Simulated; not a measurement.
Consider the substitution at a C–O bond: `BOC#CS` + H–F → `FC#CS` + `BO`.

Gas-phase electronic energies from the program, PBE0-D4/def2-TZVP geometries. CCSD(T)/CBS adds triple-zeta CCSD(T) − MP2 to the extrapolated MP2 energy (def2 sets, frozen cores). This one scheme is used for every species. Functionals use def2-TZVPP. HSE06 is defined as in plane-wave codes. Each species was taken in one conformer, which may not be the lowest.

`BOC#CS`:

```xyz
8

B    -0.481   -1.342   -1.444
O     0.488   -1.136   -0.501
C     0.522   -0.131    0.318
C     0.601    0.779    1.099
S     0.836    1.988    2.242
H    -0.341   -2.322   -2.104
H    -1.376   -0.560   -1.547
H    -0.249    2.724    1.937
```

H–F:

```xyz
2

F    -0.387   -0.213    0.129
H     0.387    0.213   -0.129
```

`FC#CS`:

Cartesian coordinates in Å:
```
F 0.153 -1.720 -1.766
C 0.037 -0.917 -0.787
C -0.066 -0.148 0.125
S -0.260 0.813 1.493
H 0.136 1.972 0.935
```

`BO`:

```xyz
5

B    -0.128    0.278   -0.289
O    -0.240   -0.777    0.541
H    -1.089    0.552   -0.945
H     0.898    0.902   -0.352
H     0.559   -0.955    1.045
```

(1) Is it downhill or uphill in electronic energy at CCSD(T)/CBS, and by how much? (An estimate is asked.)

(2) What do these levels give: B97M-V, r2SCANh-D4, r2SCAN0-D4, HSE06-D4, BHLYP-D4, CAM-B3LYP-D4, B2PLYP, HSE06, CAM-B3LYP, MP2/def2-TZVPP, CCSD(T)/def2-TZVPP, MP2/def2-QZVPP? (Best estimate.)

Largest T1 diagnostic among the species: 0.015.

Results:

(1) The program gave: Uphill: ΔE = +8.7 kcal/mol.

(2) The calculation gave: B97M-V 5.8, r2SCANh-D4 7.2, r2SCAN0-D4 7.5, HSE06-D4 7.5, BHLYP-D4 7.8, CAM-B3LYP-D4 6.6, B2PLYP 7.1, HSE06 6.9, CAM-B3LYP 5.9, MP2/def2-TZVPP 9.1, CCSD(T)/def2-TZVPP 7.7, MP2/def2-QZVPP 9.8 kcal/mol.

From BLYP to BHLYP (50 % exact exchange), in def2-TZVPP and without D4, ΔE moves by +1.3 kcal/mol. The D4 term adds +1.2 kcal/mol with B3LYP and +0.7 kcal/mol with PBE0; it sums over pairs of atoms, weighted by their polarisabilities, and B3LYP, whose exchange is more repulsive, gets the larger term. Leaving LDA and LC-ωPBE aside and taking each functional with its dispersion term where it has one, the values, not all of them listed here, spread over 2.2 kcal/mol, from B97M-V to PBE-QIDH. LDA lies +1.0 kcal/mol from PBE without D4.

B3LYP here is the variant with VWN-RPA as its local correlation; programs differ in this.

Wall times of runs on species here (2 to 8 atoms): HSE06-D4/def2-TZVPP single point, 0.86 s; CAM-B3LYP-D4/def2-TZVPP single point (4 runs), 0.2 to 4.8 s each; r2SCAN0-D4/def2-TZVPP single point (4 runs), 0.45 to 7 s each; B97M-V/def2-TZVPP single point (4 runs), 0.45 to 12 s each; CCSD(T)/def2-TZVPP single point (4 runs), 0.25 s to 1.8 min each; PBE0-D4/def2-TZVP vibrational analysis (4 runs), 1.2 s to 2.6 min each. They ran on 2 threads of Arm Neoverse V1 or Arm Neoverse V2 (where recorded). Some hosts were shared, so the times are rough. The program was a development build.
